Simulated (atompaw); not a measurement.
Pseudopotential generation for curium (Cm): PAW (atompaw), PBE, scalar-relativistic.

atompaw 4.2.0.5 was run on this input:

```
Cm 96
GGA-PBE scalarrelativistic loggrid 2001 logderivrange -6 5 276
7 7 6 5 0 0
7 1 0
6 2 1
5 3 7
0 0 0
c
c
c
c
c
v
v
c
c
c
c
v
v
c
c
c
v
c
c
2
3.00 2.20 2.85 2.90
n
n
y
3.3
n
custom polynom2 7 10 vanderbiltortho sinc
3 0 troulliermartins
1.50
2.40
3.00
3.00
3.00
3.00
PWSCFOUT
UPFDX 0.0125d0 UPFXMIN -7.d0 UPFZMESH 96.d0
END
```

Command:

```bash
atompaw < Cm.input > Cm.log
```

Resulting log (summary file):

```
[... start of the log left out ...]
   Valence                  :    -1076.86498631360860

 PAW parameters:
       lmax =            2
         rc =    3.0197452301138257
        irc =         1530
   rc_shape =    2.2080076912007858
    rc_vloc =    2.8562616811254853
    rc_core =    2.9165042513776771
   Vloc: Norm-conserving Troullier-Martins with l= 3;e=   0.0000E+00
   Projector type: improved polynomial pseudization + Vanderbilt ortho.
   Sinc^2 compensation charge shape zeroed at   2.2080E+00

 Number of basis functions     6
 No.   n  nodes  l      Energy         Cp coeff         Occ
  1    6    5    0   -0.4119781E+01  0.6811323E-01  0.2000000E+01
  2    7    6    0   -0.3327125E+00 -0.2048799E+01  0.2000000E+01
  3    6    4    1   -0.1907293E+01 -0.7996644E+00  0.6000000E+01
  4    7    5    1   -0.8175646E-01  0.1785262E+04  0.0000000E+00
  5    6    3    2   -0.1474990E+00 -0.9599648E+01  0.1000000E+01
  6  999    4    2    0.3300000E+01  0.1506354E+02  0.0000000E+00

 Eigenvalues of overlap operator (in the basis of projectors):
    1       -4.32920298E-01
    2        1.17287568E+00
    3        4.24730751E+00
    4        1.27550822E+01
    5        5.41376859E+05
    6        2.19549014E+09

The overlap operator has at least one negative eigenvalue!
It might be not positive definite...
Program is stopping.
This probably means that your projectors are too similar
or that your PAW basis is incomplete.
Advice: try to change your input parameters (f.i. : reference energies).
```

The run stopped because the overlap operator built from these waves and projectors is not positive definite.

The run took about 15 s on one core of a shared server CPU.
